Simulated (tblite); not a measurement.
Torsional barriers computed with GFN2-xTB (tblite), climbing-image nudged elastic band, gas phase; electronic energies of the top image counted from the start geometry. The bands met a force threshold of 0.05 eV/Å; their tops weren't refined or checked by frequencies and can lie a kcal/mol or more above the method's true saddle points. Atom numbers follow the mapped SMILES.

Question: Rank the forward barriers of these bands, lowest first.
A. `[CH3:1][O:2][C:3]1=[CH:4][C@@H:5]2[CH:6]=[CH:7][C@H:8]12`: C8–C3–O2–C1 from -177° to 1°
B. `[CH2:1]=[C:2]1[CH:3]=[C:4]([O:5][CH3:6])[C:7]1=[CH2:8]`: C7–C4–O5–C6 from 180° to 0°
C. `[CH3:1][O:2][C:3]1=[CH:4][C:5]([CH3:6])=[CH:7][SiH2:8]1`: Si8–C3–O2–C1 from 180° to 0°
D. `[CH3:1][O:2][c:3]1[cH:4][cH:5][cH:6][cH:7][cH:8]1`: C8–C3–O2–C1 from 0° to 180°

Answer: D (4.5 kcal/mol), A (5.5 kcal/mol), C (6.4 kcal/mol), B (7.2 kcal/mol).

```csv
SMILES,ends of the turned bond,barrier (kcal/mol),end above start (kcal/mol),dihedral at top (°),bond at start (Å),bond at top (Å),Eyring rate at 298 K (s⁻¹)
COc1ccccc1,aromatic carbon bearing oxygen / aryl ether oxygen,4.5,0.0,97,1.364,1.384,3 × 10^9
COC1=C[C@@H]2C=C[C@H]12,vinylic carbon bearing oxygen / ether oxygen,5.5,1.2,-87,1.345,1.359,5 × 10^8
COC1=CC(C)=C[SiH2]1,vinylic carbon bearing oxygen / ether oxygen,6.4,0.3,-87,1.353,1.383,1 × 10^8
C=C1C=C(OC)C1=C,vinylic carbon bearing oxygen / ether oxygen,7.2,1.3,-88,1.335,1.357,3 × 10^7
```

Rates take the electronic barrier for the free energy of activation. GFN2-xTB barriers can miss by several kcal/mol, and conformer orders can be wrong, so the ranking may change at better levels.

Time and hardware: 4 timed runs behind this (inputs of 16 to 18 atoms) took 2.9 to 7.5 s of wall time each, on one thread of AMD EPYC 9R14 or Arm Neoverse V1 (where recorded). Some hosts were shared, so the times are rough.
